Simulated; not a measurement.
Species: Br III. Configuration: [Ar] 3d9.75 4s2 4p3 4f0.25 (fractional occupations, a model configuration). Method: scalar-relativistic Kohn-Sham, SCAN, spin-unpolarised, spherical densities, finite nucleus; meta-GGA in the generalised Kohn-Sham scheme; Fermi nuclear charge, rms radius 4.1629 fm; computed with a radial shooting solver on a logarithmic mesh with Libxc functionals.

X-ray form factor f0, the Fourier transform of the density (f0(0) = 33):

sin(theta)/lambda (1/angstrom),f0 (electrons)
0.05,32.396
0.1,31.108
0.15,29.422
0.2,27.519
0.25,25.628
0.3,23.870
0.4,20.820
0.5,18.218
0.6,15.888
0.8,11.996
1,9.281
1.25,7.292
1.5,6.215
2,4.925

The run behind this needed 0.17 s of wall time on one thread of Arm Neoverse N1. The host was shared with other jobs.
